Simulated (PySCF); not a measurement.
## Working out the ionisation energy of Nb²⁺

Nb²⁺ [Kr] 4d3 (4F) → Nb³⁺ [Kr] 4d2 (3F). Calculation: PySCF 2.14, in x2c-TZVPPall (8s6p6d2f1g, 79 functions); scalar relativity by spin-free X2C-1e. Frozen: [Kr]. Energies in hartree (1 hartree = 27.21139 eV):

```csv
part,Nb²⁺ (lower),Nb³⁺ (upper)
UHF,-3816.535099,-3815.644510
CCSD correlation,-0.018199,-0.004572
(T),-0.000088,0.000000
```

Problem. What does Hartree-Fock give?

Solution. (-3815.644510) − (-3816.535099) = 0.890589 hartree = 24.234 eV.

Problem. What do CCSD and CCSD(T) give?

Solution. The CCSD correlation energies differ by 0.013627 hartree = 0.371 eV and the triples by 0.000088 hartree = 0.002 eV, so CCSD gives 24.605 eV and CCSD(T) 24.607 eV.

Reference: 25.04 eV (semi-empirical (NIST evaluation); NIST Atomic Spectra Database, ionization energies), between the lowest levels; spin-orbit coupling is absent from the calculation.

What remains against the reference includes basis incompleteness, the frozen core and higher excitations.
